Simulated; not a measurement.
Species: C4H3FO, SMILES `Fc1ccco1` (charge 0, multiplicity 1).

Question: Give a relaxed geometry from PBE0-D3(BJ)/def2-TZVP run with an electronic-structure code.

Answer: The end point of this relaxation (2-fluorofuran is a rigid planar ring with a single conformer; the atoms follow the SMILES, hydrogens last).
Cartesian coordinates (Å) in one orientation:
```xyz
9

F      2.333    -0.851    -0.115
C      1.104    -0.409    -0.055
C      0.595     0.836     0.045
C     -0.823     0.635     0.064
C     -1.031    -0.696    -0.024
O      0.166    -1.353    -0.099
H      1.148     1.759     0.097
H     -1.584     1.396     0.136
H     -1.908    -1.319    -0.047
```
